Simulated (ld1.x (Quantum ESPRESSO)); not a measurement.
## Pseudopotential generation for N (Z = 7): ultrasoft, PBEsol, non-relativistic.

The input file (ld1.x (Quantum ESPRESSO) 7.5):

```
&input
   title='N', zed=7., rel=0, dft='PBESOL', iswitch=3,
   config='[He] 2s2 2p1',
   nld=2, rlderiv=1.30, eminld=-6.0, emaxld=5.0, deld=0.02
 /
 &inputp
   pseudotype=3, tm=.true., lloc=-1, rcloc=1.00,
   nlcc=.false.,
   which_augfun='PSQ', rmatch_augfun_nc=.true.,
   file_pseudopw='N.UPF', file_wfcaegen='ae.wfc', file_wfcncgen='nc.wfc', file_beta='beta', file_chi='chi', file_wfcusgen='us.wfc'
 /
4
2S  1  0   2.00   0.00  0.80  1.05  0.0
2S  1  0   0.00  -2.90  0.80  1.05  0.0
2P  2  1   1.00   0.00  0.85  1.20  0.0
2P  2  1   0.00  -1.60  0.85  1.20  0.0
 &test
   configts(1)='2s2 2p1'
 /
```

Command:

```bash
ld1.x < N.in > N.out
```

Resulting log (shortened: banner, matrices, multipoles, cross overlaps and the repeated all-electron block are left out):

```
Program LD1 v.7.5
     --------------------------- All-electron run ----------------------------

     N

     atomic number is  7.00
     dft =PBESOL   lsd =0 sic =0 latt =0  beta=0.20 tr2=1.0E-14
     Exchange-correlation= PBESOL
                           (   1   4  10   8   0   0   0)
     mesh =1085 r(mesh) =  99.89202 a.u. xmin = -7.00 dx = 0.01250
     1 Ry =  13.60569312 eV

     n l     nl                  e(Ry)          e(Ha)          e(eV)
     1 0     1S 1( 2.00)       -31.0104       -15.5052      -421.9179
     2 0     2S 1( 2.00)        -3.5961        -1.7980       -48.9271
     2 1     2P 1( 1.00)        -2.7464        -1.3732       -37.3671

     final scf error:  6.1E-15 reached in  15 iterations

     Etot =    -105.313574 Ry,     -52.656787 Ha,   -1432.864169 eV

     Ekin =     105.036587 Ry,      52.518293 Ha,    1429.095566 eV
     Encl =    -235.950866 Ry,    -117.975433 Ha,   -3210.275079 eV
     Eh   =      36.586383 Ry,      18.293191 Ha,     497.783095 eV
     Exc  =     -10.985677 Ry,      -5.492839 Ha,    -149.467751 eV

     normalization and overlap integrals

     s(1S/1S) =  1.000000  <r> =   0.2301  <r2> =    0.0715  r(max) =   0.1483
     s(2S/2S) =  1.000000  <r> =   1.1739  <r2> =    1.6310  r(max) =   0.9551
     s(2P/2P) =  1.000000  <r> =   1.1394  <r2> =    1.6067  r(max) =   0.8642

     ------------------------ End of All-electron run ------------------------

     --------------------- Generating US pseudopotential ---------------------

      Generating local potential from pseudized AE potential:
      Matching radius rcloc =   1.0000

      Local pseudo, rcloc= 1.004 Estimated cut-off energy=    22.68 Ry
      Wfc-us  2S rcutus= 1.056  Estimated cut-off energy=    40.84 Ry
      Wfc-us  2S rcutus= 1.056  Estimated cut-off energy=    42.20 Ry
      Wfc-us  2P rcutus= 1.196  Estimated cut-off energy=    54.16 Ry
      Wfc-us  2P rcutus= 1.196  Estimated cut-off energy=    58.68 Ry

     Q pseudized with Bessel functions
     Expected ecutrho=     383.4203 due to l1=  1   l2=  1

     ------------------- End of pseudopotential generation -------------------

     Computing logarithmic derivative in   1.29740
     Computing logarithmic derivative in   1.29740
     Computing the partial wave expansion
     R is outside the sphere for l=    0 j= 0.00
     R is outside the sphere for l=    0 j= 0.00
     R is outside the sphere for l=    1 j= 0.00
     R is outside the sphere for l=    1 j= 0.00

     ---------------------- Testing the pseudopotential ----------------------

     N

     atomic number is  7.00   valence charge is  5.00
     dft =PBESOL   lsd =0 sic =0 latt =0  beta=0.20 tr2=1.0E-14
     mesh =1085 r(mesh) =  99.89202 xmin = -7.00 dx = 0.01250

     n l     nl             e AE (Ry)        e PS (Ry)    De AE-PS (Ry)
     1 0     2S   1( 2.00)       -3.59607       -3.59607        0.00000
     2 1     2P   1( 1.00)       -2.74643       -2.74643        0.00000

     eps = 9.2E-15  iter =  4

     Etot =    -105.313574 Ry,     -52.656787 Ha,   -1432.864169 eV
     Etotps =   -16.145556 Ry,      -8.072778 Ha,    -219.671481 eV

     Ekin =       7.356587 Ry,       3.678293 Ha,     100.091461 eV
     Encl =     -30.031245 Ry,     -15.015622 Ha,    -408.595898 eV
     Ehrt =       7.000318 Ry,       3.500159 Ha,      95.244175 eV
     Ecxc =      -2.661119 Ry,      -1.330559 Ha,     -36.206365 eV
     Epseu=       2.189903 Ry,       1.094951 Ha,      29.795146 eV

     ---------------------- End of pseudopotential test ----------------------
```

Generation and configuration tests took about 0.88 s on one core of a shared server CPU.

Transferability test of the new file with ld1.x, input:

```
&input
   title='N', zed=7., rel=0, dft='PBESOL', iswitch=2,
   config='[He] 2s2 2p1'
 /
 &test
   file_pseudo='N.UPF', nconf=8,
   configts(1)='2s2 2p1',
   configts(2)='2s2 2p3',
   configts(3)='2s2 2p2',
   configts(4)='2s2 2p0',
   configts(5)='2s1 2p4',
   configts(6)='2s1 2p0',
   configts(7)='2s1 2p3',
   configts(8)='2s0 2p5'
 /
```

```bash
ld1.x < N.test.in > N.test.out
```

Pseudopotential blocks of its output, shortened (energy terms left out; the distinct warnings before each block abridged to one line each):

```
     ---------------------- Testing the pseudopotential ----------------------

     n l     nl             e AE (Ry)        e PS (Ry)    De AE-PS (Ry)
     1 0     2S   1( 2.00)       -3.59607       -3.59607        0.00000
     2 1     2P   1( 1.00)       -2.74643       -2.74643        0.00000

     eps = 9.7E-15  iter =  4

     Etot =    -105.313574 Ry,     -52.656787 Ha,   -1432.864169 eV
     Etotps =   -16.145556 Ry,      -8.072778 Ha,    -219.671481 eV

     ---------------------- End of pseudopotential test ----------------------

          ---------------------- Testing the pseudopotential ----------------------

     n l     nl             e AE (Ry)        e PS (Ry)    De AE-PS (Ry)
     1 0     2S   1( 2.00)       -1.35464       -1.35258       -0.00206
     2 1     2P   1( 3.00)       -0.51750       -0.52009        0.00259

     eps = 9.1E-15  iter = 44

     Etot =    -108.420280 Ry,     -54.210140 Ha,   -1475.133055 eV
     Etotps =   -19.257155 Ry,      -9.628577 Ha,    -262.006939 eV
     dEtot_ae =      -3.106706 Ry
     dEtot_ps =      -3.111599 Ry,   Delta E=       0.004893 Ry

     ---------------------- End of pseudopotential test ----------------------

          ---------------------- Testing the pseudopotential ----------------------

     n l     nl             e AE (Ry)        e PS (Ry)    De AE-PS (Ry)
     1 0     2S   1( 2.00)       -2.37232       -2.37267        0.00035
     2 1     2P   1( 2.00)       -1.51432       -1.51729        0.00297

     eps = 9.4E-15  iter = 12

     Etot =    -107.426099 Ry,     -53.713049 Ha,   -1461.606535 eV
     Etotps =   -18.259996 Ry,      -9.129998 Ha,    -248.439900 eV
     dEtot_ae =      -2.112525 Ry
     dEtot_ps =      -2.114440 Ry,   Delta E=       0.001915 Ry

     ---------------------- End of pseudopotential test ----------------------

          ---------------------- Testing the pseudopotential ----------------------

     n l     nl             e AE (Ry)        e PS (Ry)    De AE-PS (Ry)
     1 0     2S   1( 2.00)       -4.98404       -4.97549       -0.00855  !
     2 1     2P   1( 0.00)       -4.17573       -4.15810       -0.01763  !

     eps = 6.4E-15  iter = 19

     Etot =    -101.867449 Ry,     -50.933725 Ha,   -1385.977252 eV
     Etotps =   -12.705521 Ry,      -6.352760 Ha,    -172.867414 eV
     dEtot_ae =       3.446125 Ry
     dEtot_ps =       3.440036 Ry,   Delta E=       0.006089 Ry

     ---------------------- End of pseudopotential test ----------------------

          Warning: convergence not achieved
     ---------------------- Testing the pseudopotential ----------------------

     n l     nl             e AE (Ry)        e PS (Ry)    De AE-PS (Ry)
     1 0     2S   1( 1.00)       -1.38773       -1.38366       -0.00407
     2 1     2P   1( 4.00)       -0.54851       -0.55181        0.00330

     eps = 3.0E-13  iter =201

     Etot =    -107.582067 Ry,     -53.791033 Ha,   -1463.728585 eV
     Etotps =   -18.425287 Ry,      -9.212644 Ha,    -250.688801 eV
     dEtot_ae =      -2.268493 Ry
     dEtot_ps =      -2.279731 Ry,   Delta E=       0.011238 Ry

     ---------------------- End of pseudopotential test ----------------------

          ---------------------- Testing the pseudopotential ----------------------

     n l     nl             e AE (Ry)        e PS (Ry)    De AE-PS (Ry)
     1 0     2S   1( 1.00)       -6.40653       -6.38397       -0.02256  !
     2 1     2P   1( 0.00)       -5.66879       -5.61885       -0.04995  !

     eps = 7.7E-15  iter = 17

     Etot =     -96.173660 Ry,     -48.086830 Ha,   -1308.509300 eV
     Etotps =    -7.026359 Ry,      -3.513179 Ha,     -95.598484 eV
     dEtot_ae =       9.139914 Ry
     dEtot_ps =       9.119197 Ry,   Delta E=       0.020717 Ry

     ---------------------- End of pseudopotential test ----------------------

          ---------------------- Testing the pseudopotential ----------------------

     n l     nl             e AE (Ry)        e PS (Ry)    De AE-PS (Ry)
     1 0     2S   1( 1.00)       -2.38110       -2.37974       -0.00136
     2 1     2P   1( 3.00)       -1.52200       -1.52750        0.00550  !

     eps = 4.5E-15  iter = 40

     Etot =    -106.567528 Ry,     -53.283764 Ha,   -1449.925087 eV
     Etotps =   -17.406136 Ry,      -8.703068 Ha,    -236.822538 eV
     dEtot_ae =      -1.253954 Ry
     dEtot_ps =      -1.260579 Ry,   Delta E=       0.006625 Ry

     ---------------------- End of pseudopotential test ----------------------
```

The test run then stopped with an error in chargeps: “negative rho”.
